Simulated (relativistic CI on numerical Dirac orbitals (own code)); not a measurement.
# How well does a small relativistic CI reproduce W IV?

Computed by Dirac-Coulomb-Breit CI, orbitals from a KLI potential per configuration, QED by a radiative potential, valence Slater integrals scaled by 0.85, configuration energies shifted to the measured levels that pair with them (semi-empirical) (own radial code, finite nucleus).

Configuration list (outside the closed core [Kr] 4d10 5s2): 4f¹⁴5p⁶5d³, 4f¹⁴5p⁶5d²6s, 4f¹⁴5p⁶5d²6p, 4f¹⁴5p⁶5d6s², 4f¹⁴5p⁶5d²5f, 4f¹⁴5p⁶5d6s6p, 4f¹⁴5p⁶5d²5g, 4f¹⁴5p⁶5d²6d, 4f¹⁴5p⁶5d²7s, 4f¹⁴5p⁶5d5f², 4f¹⁴5p⁶5d²7p, 4f¹⁴5p⁶5d6p², 4f¹⁴5p⁵5d⁴, 4f¹⁴5p⁶5d²7d, 4f¹⁴5p⁶5d6s7s, 4f¹⁴5p⁶5d²6f, 4f¹⁴5p⁶5d5g², 4f¹⁴5p⁶5d5f6s, 4f¹⁴5p⁶5d²7f, 4f¹³5p⁶5d⁴, 4f¹²5p⁶5d⁵, 4f¹⁴5p⁶5d5g6s, 4f¹⁴5p⁶5d6p7s, 4f¹⁴5p⁶5d5f6p, 4f¹³5p⁶5d³6s, 4f¹⁴5p⁴5d⁵, 4f¹⁴5p⁵5d³5f, 4f¹⁴5p⁵5d³5g. Levels of other configurations are missing.

| Configuration | Term (tabulated) | J | Measured (cm⁻¹) | Computed | Error | Purity (%) |
| --- | --- | --- | --- | --- | --- | --- |
| 4f¹⁴5p⁶5d³ | 4F | 3/2 | 0.0 | 0 | 0 | 87 |
| 4f¹⁴5p⁶5d³ | 4F | 5/2 | 3537.5 | 3188 | -350 | 95 |
| 4f¹⁴5p⁶5d³ | 4F | 7/2 | 6744.6 | 6182 | -563 | 92 |
| 4f¹⁴5p⁶5d³ | 4F | 9/2 | 9256.4 | 8675 | -582 | 77 |
| 4f¹⁴5p⁶5d³ | 4P † | 1/2 | 11772.9 | 11389 | -384 | 57 |
| 4f¹⁴5p⁶5d³ | 2G | 7/2 | 15260.9 | 14855 | -406 | 89 |
| 4f¹⁴5p⁶5d³ | 4P | 5/2 | 17189.9 | 16410 | -780 | 87 |
| 4f¹⁴5p⁶5d³ | 2D † | 3/2 | 18519.0 | 41758 | 23239 | 96 |
| 4f¹⁴5p⁶5d³ | 2H | 11/2 | 22223.1 | 21966 | -257 | 99 |
| 4f¹⁴5p⁶5d³ | 2D | 5/2 | 22766.4 | 21586 | -1181 | 80 |
| 4f¹⁴5p⁶5d³ | 2F | 5/2 | 27937.6 | 27491 | -447 | 79 |
| 4f¹⁴5p⁶5d³ | 2F | 7/2 | 28412.1 | 27828 | -584 | 90 |
| 4f¹⁴5p⁶5d²6s | 4F | 3/2 | 32692.4 | 33276 | 584 | 95 |
| 4f¹⁴5p⁶5d²6s | 4F | 5/2 | 35093.8 | 35462 | 369 | 91 |
| 4f¹⁴5p⁶5d²6s | 4F | 7/2 | 39029.7 | 38998 | -32 | 97 |
| 4f¹⁴5p⁶5d²6s | 4F | 9/2 | 43224.4 | 42857 | -368 | 96 |
| 4f¹⁴5p⁶5d³ | 2D | 5/2 | 43286.6 | 41176 | -2111 | 86 |
| 4f¹⁴5p⁶5d²6s | 4P | 1/2 | 45516.9 | 46067 | 550 | 96 |
| 4f¹⁴5p⁶5d²6s | 4P | 3/2 | 47679.6 | 47877 | 197 | 91 |
| 4f¹⁴5p⁶5d²6s | 2D | 3/2 | 51860.4 | 51977 | 117 | 74 |
| 4f¹⁴5p⁶5d²6s | 2F † | 7/2 | 52828.2 | 52860 | 32 | 67 |
| 4f¹⁴5p⁶5d²6s | 2D † | 5/2 | 56415.5 | 55935 | -481 | 58 |
| 4f¹⁴5p⁶5d²6s | 2G | 9/2 | 57050.1 | 56979 | -71 | 94 |
| 4f¹⁴5p⁶5d²6s | 2G | 7/2 | 58372.5 | 58138 | -234 | 72 |
| 4f¹⁴5p⁶5d²6s | 2P | 1/2 | 59628.2 | 60029 | 400 | 88 |
| 4f¹⁴5p⁶5d²6s | 2P | 3/2 | 64681.0 | 64483 | -198 | 83 |
| 4f¹⁴5p⁶5d²6s | 2S | 1/2 | 77607.9 | 77517 | -91 | 93 |
| 4f¹⁴5p⁶5d²6p | 4G° † | 5/2 | 85290.0 | 86255 | 965 | 64 |
| 4f¹⁴5p⁶5d6s² | 2D | 3/2 | 87172.2 | 87474 | 302 | 93 |
| 4f¹⁴5p⁶5d²6p | 4G° | 7/2 | 92845.7 | 93125 | 279 | 79 |
| 4f¹⁴5p⁶5d6s² | 2D | 5/2 | 94725.1 | 94423 | -302 | 94 |
| 4f¹⁴5p⁶5d²6p | 4D° † | 1/2 | 98463.7 | 99336 | 872 | 68 |
| 4f¹⁴5p⁶5d²6p | 4G° † | 9/2 | 99028.3 | 99028 | 0 | 59 |
| 4f¹⁴5p⁶5d²6p | 2D° † | 3/2 | 100449.9 | 100032 | -418 | 57 |
| 4f¹⁴5p⁶5d²6p | 4D° † | 5/2 | 103216.5 | 103411 | 195 | 57 |
| 4f¹⁴5p⁶5d²6p | 4D° | 1/2 | 103682.4 | 103865 | 183 | 81 |
| 4f¹⁴5p⁶5d²6p | 2G° † | 7/2 | 108872.0 | 111369 | 2497 | 56 |
| 4f¹⁴5p⁶5d²6p | 4D° | 3/2 | 108922.3 | 108564 | -358 | 73 |
| 4f¹⁴5p⁶5d²6p | 4G° | 11/2 | 109190.3 | 108240 | -950 | 96 |
| 4f¹⁴5p⁶5d²6p | 2F° † | 5/2 | 110658.5 | 110467 | -192 | 59 |
| 4f¹⁴5p⁶5d²6p | 4P° † | 3/2 | 113533.1 | 113398 | -136 | 59 |
| 4f¹⁴5p⁶5d²6p | 2G° | 9/2 | 115422.9 | 114968 | -455 | 82 |

Measured levels from J. Phys. B 45, 035001 (2012); pairs were made by configuration, J and term (by the parent term or in order of energy where a name repeats, and in order of energy where the table uses no LS term). Purity is the weight of the leading LS term in the computed level.

Mean error of the excited levels by configuration (cm⁻¹): 4f¹⁴5p⁶5d³ 1300 (-726 without †); 4f¹⁴5p⁶5d²6s 55 (102 without †); 4f¹⁴5p⁶5d²6p 191 (-260 without †); 4f¹⁴5p⁶5d6s² 0. Over the 41 excited levels shown the mean absolute error is 1042 cm⁻¹ and the largest 23239, and the median relative error of those above 1,000 cm⁻¹ is 0.85 %. Of these pairs 12 are doubtful; for the other 29 the mean difference is 459 cm⁻¹ and the largest 2111. The shifts were fitted to measured levels, so these figures are no test of a prediction. Up to 115423 cm⁻¹ the extract of the source used here holds 66 excited levels; those that are not shown can miss by more.

† marks a pair whose pairing or tabulated value may be wrong. One reason is a purity under 70 % in a level that the table gives with an LS term; the others (energies in cm⁻¹) are:
- 4f¹⁴5p⁶5d³ 2D, J = 3/2 at 18519.0: the name repeats in the configuration.
- 4f¹⁴5p⁶5d²6p 2D°, J = 3/2 at 100449.9: the computed level holds only 57 % of that term; the name repeats in the configuration.

Configurations with paired levels, all but the ground configuration, were shifted by the median error of the pairs that the fit used. It passed over far pairs, so a shift can rest on a single level. Where that level is wrongly paired or wrongly tabulated, the shifted configuration takes over the error and still seems to agree. The other configurations borrow a shift and can be off by several thousand cm⁻¹ or more.

Shifts applied (cm⁻¹), with the number of pairs in the last round of the fit: 4f¹⁴5p⁶5d²6s -10655 (14); 4f¹⁴5p⁶5d²6p -9004 (13); 4f¹⁴5p⁶5d6s² -14302 (2).

Timing: the calculation behind this took 23 s on one thread of Arm Neoverse V1. The host was shared with other jobs.
